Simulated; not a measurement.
Sg2+, configuration [Rn] 5f14 6d3 7s1 (the NIST ground configuration). Calculated with a radial shooting solver on a logarithmic mesh with Libxc functionals: scalar-relativistic Kohn-Sham, PBE, spin-polarised, spherical densities, point nucleus; open shells are filled with parallel spins first (spin-orbit coupling, left out, can overturn this in heavy ions); hard spherical wall at 3.5 bohr.

Local quantities along the radius. ELF = 1/(1 + alpha^2) is the electron localisation function; alpha = (tau - tau_W)/tau_unif compares the Pauli kinetic energy density with that of the uniform gas (summed over spins); 4 pi r^2 rho is in e/bohr; s = |grad rho|/(2 (3 pi^2)^(1/3) rho^(4/3)) is the reduced gradient. tau is taken from the large components.

r (bohr)     ELF    alpha  4 pi r^2 rho       s
0.0009613  1.000  0.01758         48.20  0.9926
0.001282   1.000  0.02213         64.61  0.8796
0.001696   0.999  0.02883         83.96  0.8005
0.002245   0.998  0.03949         105.9  0.7483
0.002994   0.997  0.05838         129.1  0.7205
0.003961   0.991  0.09262         148.7  0.7175
0.005241   0.975   0.1618         160.8  0.7363
0.00699    0.908   0.3184         161.2  0.7692
0.009249   0.702   0.6511         150.7  0.7794
0.01224    0.416    1.185         139.2  0.6842
0.01632    0.342    1.387         143.4  0.4456
0.0216     0.526   0.9486         172.8  0.2905
0.02857    0.727   0.6128         209.4  0.3188
0.03811    0.714   0.6321         214.2  0.4326
0.05043    0.454    1.096         183.4  0.4651
0.06672    0.374    1.294         176.4  0.2578
0.08899    0.643   0.7444         211.0  0.2223
0.1177     0.643   0.7459         197.2  0.3875
0.1558     0.339    1.396         146.1  0.3458
0.2078     0.563   0.8814         158.6  0.1642
0.2749     0.695   0.6628         147.1  0.3705
0.3638     0.356    1.345         80.18  0.5184
0.4852     0.470    1.062         62.84  0.2154
0.642      0.634   0.7592         58.18  0.3438
0.8494     0.489    1.023         36.68  0.4744
1.133      0.481    1.039         20.72  0.5287
1.499      0.501   0.9974         10.99  0.6693
1.983      0.505   0.9890         5.078  0.8770
2.645      0.467    1.068         1.528   1.955

On this mesh the ELF has minima near r = 0.016, 0.058, 0.16, 0.42, 0.98 bohr, which separate the shells, and maxima near 0.033 (0.75), 0.10 (0.70), 0.27 (0.69), 0.64 (0.63), 1.3 (0.50), 2.3 (0.52).

Time and hardware: the calculation behind this took 0.55 s of wall time on one thread (processor not recorded).
